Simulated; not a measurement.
## Pulling the pair apart

The pair of K⁺ (SMILES [K+], atom 1) and C2H4O (SMILES CC=O, atoms 2–8), both closed shells, in one local arrangement (a lower one may exist), relaxed at PBE0-D4/def2-TZVP:

```xyz
8
angstrom
K 0.3448 0.5602 -3.7213
C -0.2964 -0.5445 0.8991
C 0.2642 0.5059 0.0255
O 0.2629 0.4703 -1.1888
H -1.0617 -0.0977 1.5434
H 0.4881 -0.8995 1.5764
H -0.7136 -1.3730 0.3301
H 0.7116 1.3783 0.5357
```

C2H4O is shifted rigidly along the line between the mean atom positions of the two fragments (negative: closer). Counterpoise interaction energies in kJ/mol. Basis: def2-TZVPPD; cores frozen in the correlated methods. The outer core shell of Li, Na, Mg and K is correlated. The def2 sets are not built for correlating such inner shells, so the correlated values are less sure here. B3LYP uses VWN-RPA correlation.

| shift (Å) | B3LYP-D4 | HF | MP2 |
| --- | --- | --- | --- |
| -0.25 | -84.8 | -82.1 | -73.6 |
| -0.13 | -95.1 | -93.9 | -85.4 |
| 0.00 | -98.0 | -97.8 | -89.3 |
| 0.13 | -96.8 | -97.0 | -88.7 |
| 0.30 | -91.7 | -91.8 | -83.9 |
| 0.63 | -82.3 | -78.5 | -71.1 |
| 1.27 | -59.1 | -56.3 | -50.2 |
| 2.54 | -31.5 | -32.4 | -28.2 |

(1) What does CCSD(T) give at these shifts? (To be estimated.)

The T1 diagnostic stays at or below 0.014.

## Answers

(1) Computed: -73.3, -85.3, -89.4, -88.8, -84.1, -71.3, -50.3, -28.3 kJ/mol. For zero shift, CCSD(T) at an estimated basis limit (MP2 extrapolated from triple and quadruple zeta, plus CCSD(T) − MP2 in triple zeta) gives -94.5 kJ/mol. These are counterpoise interaction energies, counted from the two frozen fragments.

For scale, one of the runs: CCSD(T)/def2-TZVPPD, 218 basis functions, launched by `dft run in.yaml --threads 4 --pin off --events-out ev --progress --plain --max-ram 9574MiB`. The run took 21 s on 4 CPU threads of an AMD EPYC 9R45 (shared host), with 3.5 GiB of host memory at its peak.
